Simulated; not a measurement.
Reactions of `[OH][Sn]([Cl])([Cl])[Br]`.

Calculated with an electronic-structure code (gas phase, PBE0-D4/def2-TZVP geometries, no zero-point term in ΔE). CCSD(T)/CBS adds triple-zeta CCSD(T) − MP2 to the extrapolated MP2 energy (def2 sets, frozen cores). This one scheme is used for every species, atoms too. DFT in def2-TZVPP. No spin–orbit coupling; open shells (•) take unrestricted orbitals. Spin–orbit coupling would lower the free atoms: a little for Cl, O; clearly for Br; strongly for Sn. def2 core potentials past Kr. For Br, Sn outer-core shells are correlated without core-valence functions, so the limit isn't a true one: a few kJ/mol of doubt a bond, and 10 to 20 or more in all where bonds break to atoms. Scalar relativity is left out up to krypton. Each species was taken in one conformer, which may not be the lowest.

| reaction | PBE-D4 (kJ/mol) | B2PLYP (kJ/mol) |
| --- | --- | --- |
| `[OH][Sn]([Cl])([Cl])[Br]` → Cl₂ + `[OH][Sn][Br]` | 270 | 283 |
| `[OH][Sn]([Cl])([Cl])[Br]` + H₂ → `[OH][SnH]([Cl])[Br]` + HCl | 59 | 55 |
| `[OH][Sn]([Cl])([Cl])[Br]` → Br• + `[OH][Sn]([Cl])[Cl]`• | 303 | 299 |
| `[OH][Sn]([Cl])([Cl])[Br]` → `ClBr` + `[OH][Sn][Cl]` | 244 | 254 |
| `[OH][Sn]([Cl])([Cl])[Br]` → Br• + 2 Cl• + H• + O• + Sn• | 1780 | 1687 |
| `[OH][Sn]([Cl])([Cl])[Br]` + CH₃OH → `C[O][Sn]([OH])([Cl])[Cl]` + HBr | 75 | 72 |
| `[OH][Sn]([Cl])([Cl])[Br]` + H₂ → `[Cl][SnH]([Cl])[Br]` + H₂O | 0 | -1 |
| `[OH][Sn]([Cl])([Cl])[Br]` + H–F → `[F][Sn]([Cl])([Cl])[Br]` + H₂O | -26 | -25 |
| `[OH][Sn]([Cl])([Cl])[Br]` + H₂ → `[OH][SnH]([Cl])[Cl]` + HBr | 72 | 68 |
| `[OH][Sn]([Cl])([Cl])[Br]` + H₂O → `[OH][Sn]([OH])([Cl])[Cl]` + HBr | 75 | 71 |

Q: Give the CCSD(T)/CBS values in the same order. (Best estimate.)

A: the program gave: 308, 60, 338, 281, 1776, 73, -1, -22, 76, 78 kJ/mol.

Largest T1 diagnostic: 0.017, for `[OH][Sn]([Cl])[Cl]`•.

Wall times of runs on species here (2 to 10 atoms): PBE-D4/def2-TZVPP single point (18 runs), 0.1 to 8 s each on 2 to 4 threads, plus one NVIDIA H100 GPU for one of the runs; PBE0-D4/def2-TZVP vibrational analysis (16 runs), 0.15 s to 2.2 min each on 2 to 4 threads, plus one NVIDIA H100 GPU for one of the runs. They ran on various AMD EPYC, Arm Neoverse and Intel Xeon processors (where recorded). Some hosts and some GPUs were shared, and the program was a development build.
